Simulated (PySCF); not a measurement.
C₂H₅BF₂O. Atoms are numbered in the order given.

```xyz
11

O     -2.3505     0.0535     0.1746
C     -1.1093     0.0537    -0.4983
B      0.1662     0.0310     0.4020
F      0.0316     0.1899     1.7245
C      1.6229    -0.1180    -0.1674
F      1.6150    -0.2560    -1.5500
H     -2.2327     0.5328     1.0048
H     -0.9946     0.9194    -1.1970
H     -1.0712    -0.8182    -1.1796
H      2.2431     0.7592     0.1060
H      2.1277    -0.9962     0.2830
```

Geometry: r2SCAN-D4/def2-SVP. This is a generated structure with no PubChem entry under its InChIKey; it may be hypothetical. One conformer was computed; it need not be the lowest.

All values below come from HF/def2-TZVP run with PySCF.

ESP charges are fitted to the potential on shells at 1.4 to 2.0 van der Waals radii. Atomic charges (e):

| atom | Mulliken | IAO | ESP fit | meta-Löwdin |
|---|---|---|---|---|
| O1 | -0.54 | -0.59 | -0.68 | -0.57 |
| C2 | -0.04 | -0.17 | 0.21 | -0.07 |
| B3 | 0.42 | 0.66 | 0.47 | 0.57 |
| F4 | -0.35 | -0.38 | -0.34 | -0.36 |
| C5 | 0.03 | -0.07 | -0.02 | 0.02 |
| F6 | -0.32 | -0.38 | -0.30 | -0.37 |
| H7 | 0.34 | 0.36 | 0.42 | 0.34 |
| H8 | 0.11 | 0.13 | 0.00 | 0.10 |
| H9 | 0.12 | 0.15 | 0.05 | 0.12 |
| H10 | 0.11 | 0.14 | 0.09 | 0.12 |
| H11 | 0.12 | 0.14 | 0.10 | 0.12 |

Question: Give the Mayer and Wiberg (Löwdin basis) orders of the bonds. (An estimate is asked for; the answer gives what the named calculation found.)

Answer: 
```json
[
 {"bond": "O1–C2", "Mayer": "0.93", "Wiberg": "1.54"},
 {"bond": "C2–B3", "Mayer": "1.09", "Wiberg": "1.24"},
 {"bond": "B3–F4", "Mayer": "1.05", "Wiberg": "1.97"},
 {"bond": "B3–C5", "Mayer": "1.04", "Wiberg": "1.21"},
 {"bond": "C5–F6", "Mayer": "0.87", "Wiberg": "1.55"},
 {"bond": "O1–H7", "Mayer": "0.88", "Wiberg": "1.01"},
 {"bond": "C2–H8", "Mayer": "0.94", "Wiberg": "0.82"},
 {"bond": "C2–H9", "Mayer": "0.95", "Wiberg": "0.83"},
 {"bond": "C5–H10", "Mayer": "0.96", "Wiberg": "0.85"},
 {"bond": "C5–H11", "Mayer": "0.96", "Wiberg": "0.85"}
]
```
